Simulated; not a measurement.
# Nudged elastic band run: FH6NOSi

input.yaml

```yaml
crystal:
  periodic: [false, false, false]
  atoms:
    - { symbol: Si, position_ang: [-0.272005, 0.395033, -0.00797] }
    - { symbol: O, position_ang: [-0.301733, 0.343132, 1.625217] }
    - { symbol: H, position_ang: [-1.11018, 0.283431, 2.10999] }
    - { symbol: H, position_ang: [1.108076, 0.648758, -0.423815] }
    - { symbol: H, position_ang: [-1.225255, 1.382841, -0.536465] }
    - { symbol: F, position_ang: [-0.72891, -1.030155, -0.601553] }
    - { symbol: "N", position_ang: [1.594572, -2.559422, 1.348171] }
    - { symbol: H, position_ang: [0.882996, -2.752022, 0.664709] }
    - { symbol: H, position_ang: [2.392388, -2.199349, 0.8536] }
    - { symbol: H, position_ang: [1.247848, -1.819746, 1.934116] }
basis:
  gaussian: { orbitals: def2-SVP }
hamiltonian:
  xc: hf
neb:
  order_check: false
  images: 5
  f_tol: 0.05
  max_iterations: 60
  initial_path: linear
  final_atoms:
    - { symbol: Si, position_ang: [0.25763525, -0.49534562, -0.49998652] }
    - { symbol: O, position_ang: [0.25395942, 0.32030193, 2.80959727] }
    - { symbol: H, position_ang: [-0.6108991, 0.16982582, 3.15909575] }
    - { symbol: H, position_ang: [1.14916812, 0.66118664, -0.37503442] }
    - { symbol: H, position_ang: [-1.15320105, -0.21810226, -0.19951598] }
    - { symbol: F, position_ang: [0.29792596, -0.94073215, -2.05446112] }
    - { symbol: "N", position_ang: [0.81258196, -1.75031964, 0.53854436] }
    - { symbol: H, position_ang: [0.27877179, -2.596732, 0.61547712] }
    - { symbol: H, position_ang: [1.79412539, -1.95852588, 0.56765533] }
    - { symbol: H, position_ang: [0.50772926, -0.49905585, 2.40462821] }
```

Run as:

```bash
$ dft run input.yaml --threads 1 --pin off --max-ram 2048MiB --backend cpu --events-out ev --progress --plain --runs-dir out
```

Output, in part (warnings, iteration lines, the closing report on the highest movable image, with atoms numbered from 0):

```
NEB end point (image 0): max|allowed force component| = 6.479e-3 eV/Å (the criterion of neb.relax_end_points is 1.000e-2)
NEB end point (image 6): max|allowed force component| = 1.994e-2 eV/Å (the criterion of neb.relax_end_points is 1.000e-2)
NEB iter   1: max|band force component| = 1.297e1 eV/Å  barrier→ = 8.8757 eV  barrier← = 8.5404 eV  Δτ_max = 0.2000 Å  (248 SCF iters)
NEB iter   2: max|band force component| = 7.766e0 eV/Å  barrier→ = 4.3962 eV  barrier← = 4.0609 eV  Δτ_max = 0.2000 Å  (158 SCF iters)
NEB iter   3: max|band force component| = 9.133e0 eV/Å  barrier→ = 2.3774 eV  barrier← = 2.0421 eV  Δτ_max = 0.1007 Å  (157 SCF iters)
NEB iter   4: max|band force component| = 3.225e0 eV/Å  barrier→ = 1.6590 eV  barrier← = 1.3237 eV  Δτ_max = 0.2000 Å  (156 SCF iters)
NEB iter   5: max|band force component| = 3.253e0 eV/Å  barrier→ = 1.4885 eV  barrier← = 1.1532 eV  Δτ_max = 0.1030 Å  (152 SCF iters)
NEB iter   6: max|band force component| = 1.003e0 eV/Å  barrier→ = 1.2189 eV  barrier← = 0.8836 eV  Δτ_max = 0.1814 Å  (154 SCF iters)
NEB iter   7: max|band force component| = 1.593e0 eV/Å  barrier→ = 1.1972 eV  barrier← = 0.8619 eV  Δτ_max = 0.1002 Å  (156 SCF iters)
NEB iter   8: max|band force component| = 5.426e-1 eV/Å  barrier→ = 1.2701 eV  barrier← = 0.9348 eV  Δτ_max = 0.1599 Å  (157 SCF iters)
NEB iter   9: max|band force component| = 1.344e0 eV/Å  barrier→ = 1.2723 eV  barrier← = 0.9370 eV  CI = image 4  Δτ_max = 0.1946 Å  (158 SCF iters)
NEB iter  10: max|band force component| = 1.054e0 eV/Å  barrier→ = 1.6353 eV  barrier← = 1.3000 eV  CI = image 4  Δτ_max = 0.2000 Å  (155 SCF iters)
NEB iter  11: max|band force component| = 1.980e0 eV/Å  barrier→ = 1.9623 eV  barrier← = 1.6270 eV  CI = image 4  Δτ_max = 0.0981 Å  (158 SCF iters)
NEB iter  12: max|band force component| = 4.780e-1 eV/Å  barrier→ = 1.7566 eV  barrier← = 1.4213 eV  CI = image 4  Δτ_max = 0.0693 Å  (160 SCF iters)
NEB iter  13: max|band force component| = 1.416e-1 eV/Å  barrier→ = 1.7140 eV  barrier← = 1.3787 eV  CI = image 4  Δτ_max = 0.1001 Å  (160 SCF iters)
NEB iter  14: max|band force component| = 1.289e-1 eV/Å  barrier→ = 1.6939 eV  barrier← = 1.3586 eV  CI = image 4  Δτ_max = 0.0599 Å  (160 SCF iters)
NEB iter  15: max|band force component| = 1.004e-1 eV/Å  barrier→ = 1.6896 eV  barrier← = 1.3544 eV  CI = image 4  Δτ_max = 0.0561 Å  (158 SCF iters)
NEB iter  16: max|band force component| = 1.163e-1 eV/Å  barrier→ = 1.6884 eV  barrier← = 1.3531 eV  CI = image 4  Δτ_max = 0.0210 Å  (158 SCF iters)
NEB iter  17: max|band force component| = 5.635e-2 eV/Å  barrier→ = 1.6880 eV  barrier← = 1.3527 eV  CI = image 4  Δτ_max = 0.0110 Å  (141 SCF iters)
NEB iter  18: max|band force component| = 3.807e-2 eV/Å  barrier→ = 1.6876 eV  barrier← = 1.3523 eV  CI = image 4  Δτ_max = 0.0000 Å  (298 SCF iters)
Total energy: -14175.56546968 eV, -520.9424224675 hartree
Atom 0 at     0.260003    -0.374279    -0.067700 Å, force     0.003227     0.018572     0.010174 eV/Å
Atom 1 at     0.498547     0.356124     1.777461 Å, force    -0.009325    -0.032056    -0.013997 eV/Å
Atom 2 at    -0.151948     0.895270     2.200747 Å, force    -0.000038    -0.000504     0.003172 eV/Å
Atom 3 at     1.432041     0.402921    -0.479039 Å, force    -0.001362    -0.003072    -0.001675 eV/Å
Atom 4 at    -1.121027     0.135383    -0.035923 Å, force     0.000854     0.000441    -0.002993 eV/Å
Atom 5 at     0.103773    -1.298649    -1.427374 Å, force    -0.001817    -0.003167     0.000636 eV/Å
Atom 6 at     0.604139    -1.797821     1.079756 Å, force     0.025887    -0.013836    -0.010310 eV/Å
Atom 7 at    -0.094486    -2.523132     1.074812 Å, force    -0.003594     0.000620     0.000563 eV/Å
Atom 8 at     1.503397    -2.233552     0.949633 Å, force    -0.007613    -0.011838    -0.006833 eV/Å
Atom 9 at     0.553358    -0.869765     1.893626 Å, force    -0.006219     0.044840     0.021264 eV/Å
Dipole moment:    -0.090521    -0.304695     0.622012 e Å
```

The run converged. Another band between the same ends (5 images) ends at a top of the same energy, where a vibrational analysis finds 1 clearly imaginary mode. The orbitals stay closed-shell, which can raise the energy where a bond breaks towards radicals; this wasn't checked here.

Final band (atoms are numbered from 1 in the order of the input):

```csv
image,path coordinate (Å),energy (eV),Si1–O2 (Å),N7–H10 (Å),Si1–N7 (Å)
0,0.00,0.00,1.63,1.01,3.75
1,1.00,0.16,1.64,1.00,3.22
2,1.99,0.36,1.69,1.01,2.17
3,2.99,0.72,1.74,1.01,2.00
4,3.98,1.69,2.00,1.24,1.86
5,4.89,0.49,2.72,1.96,1.74
6,5.80,0.34,3.41,2.27,1.72
```

The run took 110 s on 1 thread of Arm Neoverse V2, on a shared host, peak memory 0.16 GiB.
